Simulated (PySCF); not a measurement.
Species: Zr(1,3-C5H3Me2)Cl3, C7H9Cl3Zr (singlet state).
Cartesian coordinates in Å at the PBE0-D3(BJ)/def2-SVP level; atoms count from 1:
```
atom  x, y, z in Å
Zr1    0.2361    0.2859   -1.5855
C2     2.0271   -1.6248    0.7301
C3     0.9622   -0.5812    0.6368
C4    -0.4371   -0.8055    0.5376
C5    -1.1130    0.4445    0.4961
C6    -2.5896    0.6545    0.4052
C7    -0.1157    1.4530    0.5662
C8     1.1523    0.8265    0.6493
H9     2.9666   -1.2778    0.2787
H10    2.2262   -1.8703    1.7858
H11    1.7257   -2.5532    0.2244
H12   -0.9175   -1.7823    0.4861
H13   -3.0284    0.7167    1.4143
H14   -2.8285    1.5870   -0.1248
H15   -3.0805   -0.1763   -0.1212
H16   -0.3004    2.5263    0.5345
H17    2.1165    1.3329    0.6894
Cl18   2.4719    0.2794   -2.3477
Cl19  -0.8079    2.1616   -2.5681
Cl20  -0.8034   -1.5827   -2.5879
```

Method used: PBE0-D3(BJ)/def2-SVP geometry optimisation, gas phase, def2 core potentials past Kr in PySCF 2.14.0.

Question: Which atoms are bound to Zr1, and at what distances?

Answer: 8 atoms: Cl19 2.361 Å, Cl20 2.362 Å, Cl18 2.362 Å, C7 2.473 Å, C8 2.475 Å, C4 2.480 Å, C5 2.486 Å, C3 2.494 Å. The nearest atom not counted as bound is H16, at 3.13 Å (others tie with it).

Question: List the angles at Zr1, the widest 15.

Answer: 
```tsv
angle	degrees	distance of the outer atoms (Å)
C5–Zr1–Cl18	141.6	4.58
C3–Zr1–Cl19	140.9	4.57
C8–Zr1–Cl20	136.0	4.48
C7–Zr1–Cl20	132.9	4.43
C4–Zr1–Cl19	125.9	4.31
C4–Zr1–Cl18	122.1	4.24
C7–Zr1–Cl18	114.6	4.07
C8–Zr1–Cl19	111.5	4.00
Cl18–Zr1–Cl19	106.6	3.79
Cl18–Zr1–Cl20	106.1	3.78
Cl19–Zr1–Cl20	104.9	3.74
C3–Zr1–Cl20	103.4	3.81
C5–Zr1–Cl20	99.6	3.70
C5–Zr1–Cl19	93.3	3.53
C3–Zr1–Cl18	90.6	3.45
```

Question: Describe the arrangement about Zr1 in numbers.

Answer: Angles from 33.2° to 141.6°. Some of the bound atoms are bonded to each other. The Zr–C distances aren't all alike: 2.473 to 2.494 Å.

Question: What are the other bond lengths?

Answer: C2–C3, C5–C6 1.494 Å; C3–C4, C4–C5 1.421 Å; C3–C8, C5–C7 1.420 Å; C7–C8 1.417 Å. (A selection.)

Question: Give some angles away from the centre.

Answer: Zr1–C3–C2 120.4°, Zr1–C3–C4 72.9°, Zr1–C3–C8 72.7°, C2–C3–C4 126.6°, C2–C3–C8 126.6°, C4–C3–C8 106.8°, Zr1–C4–C3 73.9°, C3–C4–C5 109.4°, Zr1–C7–C5 73.8°, Zr1–C7–C8 73.4°.

Point group: near Cs, missed by 0.29 Å at most; the miss may be what the optimiser left on a soft mode. Charge 0, singlet. Stationary, but not proved a minimum.

Timing: the PBE0-D3(BJ)/def2-SVP geometry optimisation behind this (20 atoms in its input) took 23 min (wall time) on one thread of Arm Neoverse N1, with a peak memory of 1.4 GiB. The host was shared with other jobs.
